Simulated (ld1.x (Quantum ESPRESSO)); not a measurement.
# lanthanum (La): TM pseudisation with LDA (PZ), fully relativistic reference atom.

The input file (ld1.x (Quantum ESPRESSO) 7.5):

```
&input
   title='La', zed=57., rel=2, dft='PZ', iswitch=3,
   config='[Xe] 4f0 5d1 6s2 6p0', rel_dist='average',
   nld=7, rlderiv=3.40, eminld=-5.0, emaxld=5.0, deld=0.02
 /
 &inputp
   pseudotype=2, tm=.true., lloc=-1, rcloc=1.70,
   nlcc=.true., new_core_ps=.true.,
   file_pseudopw='La.UPF', file_wfcaegen='ae.wfc', file_wfcncgen='nc.wfc', file_beta='beta', file_chi='chi'
 /
4
5S  1  0   2.00   0.00  2.05  2.05  0.0
5P  2  1   6.00   0.00  2.20  2.20  0.0
5D  3  2   1.00   0.00  3.15  3.15  0.0
4F  4  3   0.00   0.00  1.05  1.05  0.0
 &test
   configts(1)='4f0 5s2 5p6 5d1 6s2 6p0'
 /
```

Command:

```bash
ld1.x < La.in > La.out
```

The program printed (shortened: banner, matrices, multipoles, cross overlaps and the repeated all-electron block are left out):

```
[... start of the log left out ...]
      Wfc   5P  rcut= 2.186  Using Troullier-Martins method

      Wfc   5D  rcut= 3.180  Using Troullier-Martins method

      Wfc   5D  rcut= 3.180  Using Troullier-Martins method

      Wfc   4F  rcut= 1.059  Using Troullier-Martins method

      Wfc   4F  rcut= 1.059  Using Troullier-Martins method

       Warning: n=2, l=0 expected 1 nodes, found 2
       Setting wfc to zero for this iteration
       (This warning will only be printed once per wavefunction)

     ------------------- End of pseudopotential generation -------------------

     Computing logarithmic derivative in   3.40661

       Warning: n=1, l=0 expected 0 nodes, found 1
       Setting wfc to zero for this iteration
       (This warning will only be printed once per wavefunction)

       Warning: n=2, l=1 expected 0 nodes, found 1
       Setting wfc to zero for this iteration
       (This warning will only be printed once per wavefunction)

       Warning: n=3, l=2 expected 0 nodes, found 1
       Setting wfc to zero for this iteration
       (This warning will only be printed once per wavefunction)

 %%%%%%%%%%%%%%%%%%%%%%%%%%%%%%%%%%%%%%%%%%%%%%%%%%%%%%%%%%%%%%%%%%%%%%%%%%%%%%
     Error in routine run_pseudo (1):
     Errors in PS-KS equation
 %%%%%%%%%%%%%%%%%%%%%%%%%%%%%%%%%%%%%%%%%%%%%%%%%%%%%%%%%%%%%%%%%%%%%%%%%%%%%%

     stopping ...
```

The run stopped because the pseudo-atom solver did not find the valence states with the expected number of nodes, which is the usual sign of a ghost state.

The run took about 1.1 s on one core of a shared server CPU.
